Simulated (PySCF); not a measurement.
PySCF was given this input:
```python
from pyscf import gto, scf, dft

mol = gto.Mole()
mol.atom = '''
    Si    2.10288089    1.55719553   -0.11006786
    Si    1.30728363   -0.58975912   -0.25081520
    Si   -0.80060273   -1.31732844    0.33452500
    Si   -2.50338092    0.19889281   -0.03058452
    H     3.29785080    1.73855812   -0.94212433
    H     2.47307820    2.06553323    1.21946439
    H     1.07494532    2.47420315   -0.61499304
    H     2.34335668   -1.53978860    0.21473441
    H    -1.07562296   -2.54906831   -0.43306047
    H    -0.89654999   -1.79639903    1.73096861
    H    -3.82095604   -0.25713727    0.41463498
    H    -2.24713462    1.46425884    0.66136842
    H    -2.63549988    0.51382883   -1.45379673
'''
mol.basis = 'def2-tzvpd'
mol.spin = 1
mol.verbose = 4
mol.build()

mf = dft.UKS(mol)
mf.xc = 'b3lyp'
mf = mf.density_fit(auxbasis='def2-universal-jkfit')
mf.kernel()
```

**Question.** What does this run give for the Mulliken (on the basis functions themselves) charges in atom order, dipole moment, number of basis functions, nuclear repulsion energy?

**Answer.** 
| Property | Result |
|---|---|
| Mulliken (on the basis functions themselves) charges in atom order | Si1 0.36, Si2 0.03, Si3 0.24, Si4 0.35, H5 -0.11, H6 -0.11, H7 -0.12, H8 -0.07, H9 -0.11, H10 -0.11, H11 -0.13, H12 -0.11, H13 -0.11 |
| dipole moment | 0.24 D |
| number of basis functions | 253 |
| nuclear repulsion energy | 309.6016 Eh |

The charges and dipole moment belong to the state on which the SCF converged, which isn't shown to be the lowest.
